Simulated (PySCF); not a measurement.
A geometry optimisation on trans-Sn(NCMe)2Cl4, `CC#[N]->[Sn]([Cl])([Cl])([Cl])([Cl])<-[N]#CC`.

Computed with PBE0-D3(BJ)/def2-SVP geometry optimisation, gas phase, def2 core potentials past Kr (PySCF 2.14.0). Start geometry: GFN1-xTB. The input is one job of a driver script: a line of settings, then coordinates in Å.

Input:
```
{"job": {"xc": "PBE0", "basis": "def2-SVP", "d3": "d3bj", "grid": 1, "maxiter": 30, "shake": 0.03, "kind": "geom"}, "charge": 0, "multiplicity": 1}
Sn     0.078320    -0.076520     0.012880
N      0.005020    -0.024080     2.360500
C     -0.061640    -0.014660     3.484450
C      0.072130     0.001530     4.942950
H      0.469880     0.864200     5.298400
H      0.467460    -0.878620     5.325430
H     -1.031600    -0.011610     5.304040
N      0.050500     0.030260    -2.381720
C     -0.001290     0.026050    -3.452090
C     -0.004050    -0.002230    -4.923490
H     -0.646940    -0.819180    -5.292960
H      1.038810    -0.127200    -5.301710
H     -0.473960     0.982330    -5.354180
Cl     2.371530     0.007000     0.010970
Cl    -2.401410    -0.033350     0.015350
Cl     0.015890     2.447110     0.034290
Cl     0.022820    -2.371610    -0.022860
```

Output:
```
step   0  E = -2319.06633189  max force = 0.280014
step   1  E = -2319.11172058  max force = 0.034092
step   2  E = -2319.11356594  max force = 0.006059
step   3  E = -2319.11383470  max force = 0.008933
step   4  E = -2319.11398492  max force = 0.004239
step   5  E = -2319.11400689  max force = 0.000931
step   6  E = -2319.11401673  max force = 0.000532
step   7  E = -2319.11402453  max force = 0.000852
step   8  E = -2319.11402646  max force = 0.000589
step   9  E = -2319.11402893  max force = 0.000187
optimisation converged
```

Energies in Eh; «max force» is the largest Cartesian gradient component in Eh/bohr.

**Question.** Give the first gradient maximum in eV/Å.

**Answer.** With 1 Eh/bohr = 51.422 eV/Å, 14.399 eV/Å.

**Question.** How much energy does the optimisation release, in eV?

**Answer.** E(step 0) − E(last step) = 0.047697 Eh, which is 1.298 eV.

In short: final energy -2319.11403 Eh after 9 steps; dipole 0.47 D.

**Question.** Give the final coordinates.

**Answer.** 0.084 Å rms from the input after alignment:
```
atom  x, y, z in Å
Sn1    0.0844    0.0145    0.0036
N2     0.0790   -0.0099    2.3206
C3     0.0222   -0.0146    3.4696
C4    -0.0514   -0.0206    4.9129
H5     0.4452    0.8751    5.3125
H6     0.4455   -0.9190    5.3055
H7    -1.1049   -0.0219    5.2273
N8     0.0570    0.0269   -2.3134
C9     0.0008    0.0162   -3.4624
C10   -0.0695    0.0016   -4.9059
H11   -0.7036   -0.8337   -5.2356
H12    0.9395   -0.1207   -5.3245
H13   -0.5000    0.9474   -5.2645
Cl14   2.4697    0.0282   -0.0143
Cl15  -2.3041    0.0016    0.0143
Cl16   0.0682    2.4009    0.0329
Cl17   0.0934   -2.3726   -0.0184
```

On one thread, Arm Neoverse V2 (aarch64), no GPU, on a shared host, this took 5.4 min of wall time and 1.2 GiB of memory at its peak.
Labels such as C1 count atoms from 1, the log's own numbers from 0.
